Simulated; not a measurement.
Ru(dmbd)(CO)3 (C₉H₁₀O₃Ru). The state is a singlet with charge 0. Geometry PBE-D4/def2-SVP, basis def2-TZVP.

```xyz
23

Ru   -0.9197   -0.8121    0.2991
C    -1.2818    1.0556   -0.8222
C     0.0663    1.0912   -0.2869
C     0.5173    2.1968    0.6331
C     0.9186   -0.0109   -0.6585
C     2.3337   -0.1521   -0.1589
C     0.3171   -1.0120   -1.5195
H    -1.9894    1.8001   -0.4235
H     1.0177    2.9940    0.0415
H    -0.3483    2.6622    1.1426
H     1.2314    1.8544    1.4055
H     3.0246    0.3986   -0.8337
H     2.6485   -1.2133   -0.1640
H     2.4749    0.2467    0.8633
H     0.8981   -1.9338   -1.6826
H    -1.4460    0.8117   -1.8839
H    -0.2762   -0.7010   -2.3940
C    -0.0560   -2.2586    1.1998
O     0.4949   -3.1388    1.7217
C    -2.4311   -1.7462   -0.3969
O    -3.3397   -2.2873   -0.8751
C    -1.6922   -0.1429    1.9131
O    -2.1627    0.2975    2.8801
```

```json
{"run": "A", "HOMO (eV)": "-6.75", "LUMO (eV)": "-0.76"}
{"run": "B", "HOMO (eV)": "-6.45", "LUMO (eV)": "-1.11"}
{"run": "C", "HOMO (eV)": "-5.71", "LUMO (eV)": "-1.82"}
{"run": "D", "HOMO (eV)": "-6.63", "LUMO (eV)": "-0.86"}
{"run": "E", "HOMO (eV)": "-5.86", "LUMO (eV)": "-1.65"}
```

In the def2 sets Ru takes a core potential; there is no spin–orbit coupling. B3LYP takes the VWN-RPA correlation.

Problem. The runs used B3LYP, PBE, PBE0, r2SCAN, r2SCAN0. Estimate which is which.

Solution. A r2SCAN0 (25 % exact exchange); B B3LYP (20 % exact exchange); C PBE (0 % exact exchange); D PBE0 (25 % exact exchange); E r2SCAN (0 % exact exchange). Exact exchange lowers occupied and raises empty levels; among semilocal functionals meta-GGAs tend to open the gap a little, and such runs are hard to tell apart. The gap grows from 3.89 eV (PBE) to 5.99 eV (r2SCAN0).

Time and hardware: 5 timed runs behind this (inputs of 23 atoms) took 13 to 42 s of wall time each (median 26 s), on 4 threads of Arm Neoverse V1. Of these: PBE-D4/def2-TZVP single point, 13 s. Launch command: `dft run in.yaml --threads 4 --pin off --events-out ev --progress --plain --max-ram 6963MiB`. The hosts were shared with other jobs. The program was a development build.
